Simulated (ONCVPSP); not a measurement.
chromium: excitation energies, all-electron against ONCV

* Element: Cr (Z = 24)
* Generator: ONCVPSP 4.0.1
* Type: optimised norm-conserving Vanderbilt (ONCV)
* Functional: PBE
* Relativity: scalar-relativistic
* Frozen core: [Ne] 3s2
* Valence charge: 12
* Reference configuration: 3p6 3d5.5 4s0.5
* Partial waves: 4s: rc 2.75 bohr, ncon 4, nbas 7, qcut 2.7 1/bohr, 2 projectors, debl 1.3 Ha; 3p: rc 0.90 bohr, ncon 4, nbas 8, qcut 7.4 1/bohr, 2 projectors, debl 0.6 Ha; 3d: rc 2.15 bohr, ncon 4, nbas 9, qcut 7.3 1/bohr, 1 projector
* Local potential: polynomial inside 0.70 bohr (lpopt 5, dvloc0 -1 Ha)
* Core correction: Teter function fitted to the true core (icmod 2), fcfact 0.55

In the p channel the program set the typed energies aside and used -1.623, 0.250 Ha.

Energies are relative to the spin-unpolarised reference configuration 3p6 3d5.5 4s0.5; without spin polarisation the order of configurations can differ from experiment. Not all tests gave a result: 1 of 4 tests not solved or not reliable.

```
valence configuration  charge  ΔE all-electron (eV)  error AE − PS (meV)
          3p6 3d5 4s1       0                -0.722                 +4.4
          3p6 3d5 4s0      +1                 6.179                 +3.8
      3p6 3d4 4s1 4p1       0                 2.784                  +53
```

Levels in the configuration 3p6 3d4 4s1 4p1:

| level | all-electron (eV) | pseudo (eV) |
| --- | --- | --- |
| 3p | -50.791 | -50.876 |
| 3d | -7.441 | -7.318 |
| 4s | -5.819 | -5.819 |
| 4p | -2.112 | -2.124 |

Note: ghosts flagged at negative energy: s at -277.6 eV; GHOST(+) flagged for s at 76.8 eV. A true bound ghost makes a file unfit for plane-wave use.

The ONCVPSP run behind this needed 3.2 s (wall time) on one thread (processor not recorded).
